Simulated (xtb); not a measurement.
xtb input:

```bash
xtb mol.xyz --gfn 2 --sp --chrg 1 --uhf 0
```
mol.xyz:
```
1

Ga     0.00000000     0.00000000     0.00000000
```

Q: Predict the final energy.

A: -0.77707 Eh (GFN2-xTB).
